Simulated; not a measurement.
Results of a calculation; reference values are marked as such.
Species: the technetium ion Tc+. Configuration: [Kr] 4d6 (not the ground configuration). Code: a radial shooting solver on a logarithmic mesh with Libxc functionals. Model: scalar-relativistic Kohn-Sham, exchange-only PBE, spin-polarised, spherical densities, point nucleus; open shells are filled with parallel spins first (spin-orbit coupling, left out, can overturn this in heavy ions).

Radial electron density D(r) = 4 pi r^2 rho(r):

r (bohr),D(r) (e/bohr),spin D(r)
0.001167,1.195,-0.0000412
0.001557,1.997,-0.0000687
0.002093,3.344,-0.000115
0.002791,5.440,-0.000187
0.003723,8.674,-0.000297
0.005006,13.62,-0.000465
0.006676,20.39,-0.000694
0.008904,29.10,-0.000988
0.01197,39.30,-0.00134
0.01597,48.46,-0.00170
0.0213,53.95,-0.00206
0.0284,53.56,-0.00253
0.03819,48.65,-0.00315
0.05093,46.44,-0.00246
0.06793,53.43,0.00700
0.09134,65.35,0.0482
0.1218,65.66,0.155
0.1625,51.22,0.339
0.2184,42.91,0.522
0.2914,50.46,0.498
0.3886,48.21,0.197
0.5225,27.00,-0.0104
0.6968,13.30,0.509
0.9294,12.77,1.73
1.25,10.94,2.56
1.667,5.876,2.19
2.223,2.336,1.23
2.989,0.7499,0.446
3.986,0.1865,0.102
5.316,0.02817,0.0117
7.148,0.001834,0.000334

D(r) has 4 maxima, at r = 0.0240, 0.106, 0.329, 0.983 bohr, and minima at 0.0482, 0.213, 0.792 bohr, inside which lie 2.02, 11.13, 29.17 electrons.

Timing: the calculation behind this took 0.16 s of wall time on one thread (processor not recorded).
